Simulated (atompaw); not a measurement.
## Building the PAW (atompaw) potential for promethium (PBE, scalar-relativistic).

| Item | Value |
| --- | --- |
| Element | Pm |
| Generator | atompaw 4.2.0.5 |
| Type | PAW |
| Functional | PBE |
| Relativity | scalar-relativistic |
| Frozen core | [Kr] 4d10 5s2 |
| Valence charge | 13 |
| Reference configuration | 4f4 5p6 5d1 6s2 6p0 |
| Partial waves | 6s (bound): rc 3.00 bohr; 6s channel at 3.65 Ry: rc 3.00 bohr; 5p (bound): rc 2.20 bohr; 6p (bound, empty): rc 3.00 bohr; 5d (bound): rc 3.00 bohr; 5d channel at 0.35 Ry: rc 3.00 bohr; 4f (bound): rc 1.80 bohr; 4f channel at 4.35 Ry: rc 1.80 bohr |
| Local potential | bessel scheme, radius 2.25 bohr |
| Core correction | smooth core density matched at 2.70 bohr |
| Augmentation charge | sinc compensation charge, radius 2.80 bohr; PAW radius 3.00 bohr; waves and projectors: custom rrkj gramschmidtortho |

All-electron outer shells of the reference configuration (PBE, scalar-relativistic, ld1.x):

| shell | level (eV) | outermost node (bohr) | outermost maximum (bohr) |
| --- | --- | --- | --- |
| 4d | -129.31 | 0.29 | 0.60 |
| 5s | -45.21 | 0.70 | 1.27 |
| 5p | -25.34 | 0.75 | 1.44 |
| 4f | -7.48 | – | 0.62 |
| 6s | -3.93 | 1.70 | 3.54 |
| 5d | -2.84 | 0.85 | 2.04 |
| 6p | -1.34 | 2.03 | 4.72 |

(1) Estimate the cutoffs (Ry, on a coarse ladder) from which the occupation-weighted sum of valence levels, in a spherical-Bessel basis at the reference potential, stays within 10 and 1 mRy of its value at 400 Ry.

(2) Does the potential have ghost states?

(3) Is the overlap operator S = 1 + Σ q|β⟩⟨β| positive definite (Bessel basis up to 400 Ry)?

(4) Which valence shell sets the plane-wave cutoff?

## Answers

(1) 40 Ry and 70 Ry.

(2) Ghost state, extra bound levels that the all-electron valence spectrum of the same l lacks: s at -8.8 eV. A true bound ghost makes a file unfit for plane-wave use.

(3) Barely: its lowest eigenvalue is 0.021 (p channel).

(4) 4f: its level needs 45 Ry to come within 1 mRy, against 18 Ry for 5p.

The atompaw run behind this needed 19 s of wall time on one thread (processor not recorded).
